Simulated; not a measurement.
Species: Si IX. Configuration: [He] 2s2 2p2. Calculated with a radial shooting solver on a logarithmic mesh with Libxc functionals: non-relativistic Kohn-Sham, r2SCAN, spin-polarised, spherical densities, point nucleus; open shells are filled with parallel spins first; meta-GGA in the generalised Kohn-Sham scheme.

Normalised radial functions P(r) = r R(r), r in bohr:

```
   r/bohr * 1s down, o 2p up (the largest magnitude, 2.7, reaches the edge; | marks zero, & curves that meet)
 0.003585 o      *
 0.004009 o       *
 0.004485 o        *
 0.005016 o         *
  0.00561 o          *
 0.006275 o           *
 0.007019 o            *
 0.007851 o              *
 0.008781 o               *
 0.009822 o                 *
  0.01099 o                   *
  0.01229 o                    *
  0.01374 o                       *
  0.01537 o                         *
   0.0172 |o                          *
  0.01923 |o                            *
  0.02151 |o                               *
  0.02406 |o                                  *
  0.02691 |o                                    *
   0.0301 | o                                      *
  0.03367 | o                                         *
  0.03766 | o                                           *
  0.04212 |  o                                             *
  0.04712 |  o                                               *
   0.0527 |   o                                                *
  0.05895 |    o                                                *
  0.06593 |     o                                                *
  0.07375 |      o                                               *
  0.08249 |       o                                              *
  0.09226 |         o                                          *
   0.1032 |          o                                       *
   0.1154 |            o                                   *
   0.1291 |              o                             *
   0.1444 |                o                       *
   0.1615 |                  o                 *
   0.1807 |                    o          *
   0.2021 |                       o  *
    0.226 |                     *   o
   0.2528 |                *         o
   0.2828 |            *               o
   0.3163 |        *                   o
   0.3538 |     *                       o
   0.3957 |   *                        o
   0.4426 | *                         o
    0.495 |*                        o
   0.5537 |*                      o
   0.6193 *                    o
   0.6927 *                o
   0.7748 *             o
   0.8667 *          o
   0.9694 *       o
    1.084 *    o
    1.213 *  o
    1.356 * o
    1.517 *o
    1.697 *o
    1.898 &
    2.123 &
    2.375 &
    2.656 &
    2.971 &
    3.323 &
    3.717 &
    4.157 &
```

1s down: eigenvalue -2073.3 eV, 0 radial nodes, <r> = 0.111 bohr, 90 % of the charge inside 0.198 bohr. 2p up: eigenvalue -329.70 eV, 0 radial nodes, <r> = 0.446 bohr, 90 % of the charge inside 0.724 bohr.

Cost: the run behind this took 0.06 s on one thread (processor not recorded).
